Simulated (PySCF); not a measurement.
# Electron correlation in Re²⁺ (rhenium, charge +2)

[Xe] 4f14 5d4 6p1, one real determinant (an excited configuration). Calculation: PySCF 2.14, in x2c-TZVPPall (11s7p7d3f1g, 97 functions); the spin-free X2C one-electron Hamiltonian (Gaussian nucleus). Frozen: [Xe] 4f14; 5 electrons correlated.

| level | correlation energy (mhartree) |
| --- | --- |
| CCSD | -47.86 |
| (T) | -0.98 |
| CCSD(T) | -48.84 |

Diagnostics: T1 = 0.0062, D1 = 0.0178, largest double amplitude 0.095.

The real determinant used has ⟨L²⟩ near 8 against 12 for a pure F term, so it mixes terms. Spin-orbit coupling, absent here, splits the open shell strongly.

Cost of the coupled-cluster step: of the order of 2.5 core-seconds, for 5 correlated electrons.

The reference is one real determinant that mixes LS terms of this configuration.
